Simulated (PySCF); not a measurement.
# Orbital picture of BiAt

PBE0 at R = 2.893 Å; Bi cc-pVDZ-PP with ECP60, At cc-pVDZ-PP with ECP60; scalar-relativistic core potentials (PySCF 2.14). State: ³Σ⁻ (triplet), unpaired electrons π ↑↑. Only the outer orbitals are listed, counted within each symmetry, core potentials removing the inner ones.

| spin | orbital | occ. | ε (eV) | on Bi (%) | main shells (%) |
| --- | --- | --- | --- | --- | --- |
| α | 7σ | 1 | -20.84 | 7 | 93 At s |
| α | 8σ | 1 | -16.90 | 92 | 92 Bi s |
| α | 9σ | 1 | -8.56 | 39 | 60 At p, 36 Bi p |
| α | 5π | 1 | -7.67 | 30 | 70 At p, 30 Bi p |
| α | 5π | 1 | -7.67 | 30 | 70 At p, 30 Bi p |
| α | 6π | 1 | -5.99 | 70 | 70 Bi p, 30 At p |
| α | 6π | 1 | -5.99 | 70 | 70 Bi p, 30 At p |
| α | 10σ | 0 | -2.35 | 65 | 64 Bi p, 34 At p |
| α | 11σ | 0 | 5.92 | 91 | 82 Bi s, 8 At s, 8 Bi d |
| α | 12σ | 0 | 6.43 | 82 | 70 Bi p, 19 At d, 10 Bi d |
| β | 7σ | 1 | -20.72 | 4 | 95 At s |
| β | 8σ | 1 | -15.36 | 92 | 92 Bi s |
| β | 9σ | 1 | -8.30 | 32 | 67 At p, 28 Bi p |
| β | 5π | 1 | -7.22 | 7 | 93 At p |
| β | 5π | 1 | -7.22 | 7 | 93 At p |
| β | 6π | 0 | -2.92 | 93 | 93 Bi p |
| β | 6π | 0 | -2.92 | 93 | 93 Bi p |
| β | 10σ | 0 | -1.83 | 72 | 71 Bi p, 26 At p |

Which are the highest filled and the lowest empty level, where do they sit, and how wide is the gap?

Highest filled α 6π at -5.99 eV (in %: 70 Bi p, 30 At p); lowest empty β 6π at -2.92 eV (in %: 93 Bi p); the gap at PBE0 is 3.07 eV. Both belong to one degenerate shell, split only by its one-sided filling, so this is no excitation gap.

The bond order (Mayer) is 1.15. The ⟨S²⟩ is 2.008 and the charge on Bi (Mulliken, basis-dependent) is 0.20. The charge on Bi (Löwdin, basis-dependent) is 0.14, the dipole moment (positive dipole means Bi(−)At(+)) is -2.16 D and the polarisability along the bond is 115.1 bohr³. The polarisability across the bond is 40.4 bohr³.

Spin–orbit coupling is left out, which matters for elements this heavy, above all for dissociation energies. The state is the lowest determinant that a PBE0 search found; another state may lie lower at other levels.
